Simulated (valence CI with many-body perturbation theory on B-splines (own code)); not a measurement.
**Energy levels of Ts67+**

Method: relativistic CI+MBPT: four valence electrons over a frozen Dirac-Fock core [Kr] 4d10, a basis of 8 s, 8 p, 9 d, 9 f, 6 g, 3 h, 2 i functions for each j, with the one-electron correlation potential Σ1, the two-electron term Σ2, the three-electron term Σ3, Breit, model QED; selected CI, second order for the rest, scaled by the run's own slope (own B-spline code, finite nucleus).

The last digits are not significant, and no measured levels were compared; by estimate large intervals hold to a few tenths of a per cent, small ones and those within an open d or f shell to about a per cent. Only levels of the ground parity were solved; by the run's estimate the other parity begins above the list, which can be wrong where configurations are misplaced. The start configuration was taken from a lighter ion of the sequence.

Levels 1 to 45 of 62, with energies above the lowest level, (4f5/2^4) J=4. "Leading %" is the weight of the configuration and term that name the level; weights of strongly mixed levels are sums over their largest components and can fall short. In the jj column 3d3/2^4 stands for four electrons in 3d with j = 3/2. Lifetimes count E1, E2, E3, M1 and M2 decay at the calculated energies, and are blank where another channel may lead or the interval is too uncertain; long ones can be off by a factor of two.

```tsv
No.	Configuration	Term	J	E (cm⁻¹)	Leading %	g	Second component	Lifetime	Leading jj
1	4f4	3H	4	0	41	0.804	30 % 4f4 5I		4f5/2^4 (98 %)
2	4f4	3F	2	62835	40	0.845	16 % 4f4 3D	21.0 s	4f5/2^4 (99 %)
3	4f4	3P	0	207480	61		23 % 4f4 5D	76.8 ms	4f5/2^4 (99 %)
4	4f4	5I	5	407700	61	0.950	31 % 4f4 3H	462 ns	4f5/2^3 4f7/2 (99 %)
5	4f4	5I	4	441460	38	0.935	20 % 4f4 3F	616 ns	4f5/2^3 4f7/2 (98 %)
6	4f4	5F	1	459900	55	0.291	37 % 4f4 3D	917 ns	4f5/2^3 4f7/2 (100 %)
7	4f4	3K	6	466870	43	0.956	20 % 4f4 5I	327 μs	4f5/2^3 4f7/2 (98 %)
8	4f4	3L	7	471950	39	0.969	32 % 4f4 3K	696 ms	4f5/2^3 4f7/2 (99 %)
9	4f4	3M	8	475350	36	0.979	28 % 4f4 1L	4.07 s	4f5/2^3 4f7/2 (99 %)
10	4f4	3G	3	476290	48	0.925	19 % 4f4 3F	1.52 μs	4f5/2^3 4f7/2 (100 %)
11	4f4	5G	2	481300	37	0.789	18 % 4f4 3D	1.06 μs	4f5/2^3 4f7/2 (100 %)
12	4f4	3F	3	490750	36	1.074	34 % 4f4 5G	465 ns	4f5/2^3 4f7/2 (100 %)
13	4f4	3P	2	508570	30	1.247	22 % 4f4 1D	3.06 μs	4f5/2^3 4f7/2 (98 %)
14	4f4	3I	5	531090	25	1.028	24 % 4f4 1H	8.32 μs	4f5/2^3 4f7/2 (99 %)
15	4f4	3F	4	569450	30	1.087	27 % 4f4 1G	12.2 μs	4f5/2^3 4f7/2 (99 %)
16	4f4	5D	1	602990	54	1.489	46 % 4f4 3P	654 ns	4f5/2^3 4f7/2 (99 %)
17	4f4	3H	6	634220	28	1.023	26 % 4f4 1I	183 μs	4f5/2^3 4f7/2 (98 %)
18	4f4	3G	4	638600	26	1.043	21 % 4f4 3H	14.5 μs	4f5/2^3 4f7/2 (96 %)
19	4f4	3F	3	675830	29	1.102	19 % 4f4 3D	38.5 μs	4f5/2^3 4f7/2 (97 %)
20	4f4	3H	5	677400	29	1.054	23 % 4f4 3G		4f5/2^3 4f7/2 (95 %)
21	4f4	5D	2	679120	24	1.199	21 % 4f4 3P	7.97 μs	4f5/2^3 4f7/2 (95 %)
22	4f4	5I	6	846980	66	1.026	19 % 4f4 3K	265 ns	4f5/2^2 4f7/2^2 (98 %)
23	4f4	5I	7	882100	43	1.038	31 % 4f4 3L	498 ns	4f5/2^2 4f7/2^2 (98 %)
24	4f4	3M	8	894030	39	1.046	35 % 4f4 3K	544 ns	4f5/2^2 4f7/2^2 (98 %)
25	4f4	5I	5	903360	24	1.080	21 % 4f4 3G	353 ns	4f5/2^2 4f7/2^2 (98 %)
26	4f4	3H	4	903760	24	0.989	22 % 4f4 5F	276 ns	4f5/2^2 4f7/2^2 (99 %)
27	4f4	5F	2	914770	62	0.980	31 % 4f4 1D	334 ns	4f5/2^2 4f7/2^2 (99 %)
28	4f4	3G	3	919660	42	0.963	28 % 4f4 5F	356 ns	4f5/2^2 4f7/2^2 (100 %)
29	4f4	3M	9	932220	74	1.025	26 % 4f4 3L	796 ns	4f5/2^2 4f7/2^2 (100 %)
30	4f4	3P	1	932710	62	0.996	28 % 4f4 5F	502 ns	4f5/2^2 4f7/2^2 (99 %)
31	4f4	5S	2	935140	44	1.325	20 % 4f4 1D	396 ns	4f5/2^2 4f7/2^2 (98 %)
32	4f4	3L	8	940720	57	1.006	36 % 4f4 1L	1.69 μs	4f5/2^2 4f7/2^2 (99 %)
33	4f4	3F	4	947200	40	1.202	22 % 4f4 5F	520 ns	4f5/2^2 4f7/2^2 (99 %)
34	4f4	3I	6	957630	38	1.018	34 % 4f4 3H	888 ns	4f5/2^2 4f7/2^2 (99 %)
35	4f4	3P	0	958940	89		10 % 4f4 5D	1.33 μs	4f5/2^2 4f7/2^2 (99 %)
36	4f4	5G	4	960220	44	1.101	14 % 4f4 1G	365 ns	4f5/2^2 4f7/2^2 (97 %)
37	4f4	3H	5	960800	33	1.019	31 % 4f4 3I	746 ns	4f5/2^2 4f7/2^2 (98 %)
38	4f4	3F	2	962270	37	0.718	30 % 4f4 5G	379 ns	4f5/2^2 4f7/2^2 (99 %)
39	4f4	3I	7	970430	33	1.022	31 % 4f4 1K	1.25 μs	4f5/2^2 4f7/2^2 (99 %)
40	4f4	3F	3	971160	35	1.162	34 % 4f4 3D	754 ns	4f5/2^2 4f7/2^2 (98 %)
41	4f4	1I	6	980700	33	1.053	27 % 4f4 3I	1.20 μs	4f5/2^2 4f7/2^2 (98 %)
42	4f4	1N	10	992290	62	1.025	38 % 4f4 3M	643 μs	4f5/2^2 4f7/2^2 (99 %)
43	4f4	3H	4	1010500	40	1.083	30 % 4f4 3F	601 ns	4f5/2^2 4f7/2^2 (100 %)
44	4f4	3H	5	1014000	32	1.058	19 % 4f4 3I	929 ns	4f5/2^2 4f7/2^2 (97 %)
45	4f4	3K	6	1022600	42	1.054	26 % 4f4 3H	661 ns	4f5/2^2 4f7/2^2 (98 %)
```

Where two levels of one J and parity lie close, their mixing, g and order are uncertain.

The ionisation energy to 4f3 4I°_9/2 of the next ion comes out as 4670.9 eV. All 62 levels together are meant to be complete up to 1245300 cm⁻¹.

The run behind this took 3.5 min (wall time) on one thread of Intel Xeon at 2.3 GHz. The host was shared with other jobs, which can slow a run.
